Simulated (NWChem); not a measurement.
```csv
,SMILES,formula,geometry optimised at
A,[NH]=[Mo]([F])([F])=[S],MoNHSF2,PBE0/def2-SVP
B,[OH][Al]([SiH3])[OH],AlSiH5O2,PBE-D3(BJ)/def2-SVP
C,[SH][ZrH2][SH],ZrH4S2,PBE-D3(BJ)/def2-SVP
D,N[Si](N)(N)Cl,SiN3H6Cl,PBE0/def2-SVP
```

**Question.** Rank by dipole moment, lowest first, as NWChem gives it at revPBE/def2-SVP; def2 core potentials past Kr. Flexible species stand in one conformer each, which need not be the lowest.

**Answer.** C (1.24 D), A (1.88 D), D (2.60 D), B (2.85 D)
